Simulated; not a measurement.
Polarisability of the astatine ion At5+, [Hg], at imaginary frequency. Calculated with a radial shooting solver on a logarithmic mesh with Libxc functionals: non-relativistic Kohn-Sham, LB94 model potential, spin-unpolarised, spherical densities, point nucleus; relativity is left out, which matters for an element this heavy. Response by self-consistent Sternheimer equations with the Hartree and adiabatic LDA kernel.

w (hartree),alpha1(iw) (bohr^3),alpha2(iw) (bohr^5)
0.00266,7.952,17.66
0.0143,7.947,17.66
0.0360,7.921,17.65
0.0697,7.836,17.60
0.118,7.631,17.47
0.186,7.214,17.19
0.280,6.496,16.62
0.413,5.474,15.56
0.605,4.298,13.75
0.892,3.199,11.06
1.35,2.296,7.804
2.12,1.543,4.734
3.59,0.8745,2.422
6.94,0.3586,0.9254
17.5,0.09138,0.1878

Static values: alpha1 = 7.952 bohr^3 (1.178 angstrom^3; uncoupled 15.52), alpha2 = 17.66 bohr^5, alpha3 = 84.58 bohr^7. C6 = 36.65, C8 = 506.8, triple-dipole C9 = 189.8 atomic units. One-pole (London) frequency 4 C6 / (3 alpha1^2) = 0.773 hartree, against 2.585 for minus the highest occupied eigenvalue.

Timing: the run behind this took 0.66 s (wall time) on one thread (processor not recorded).
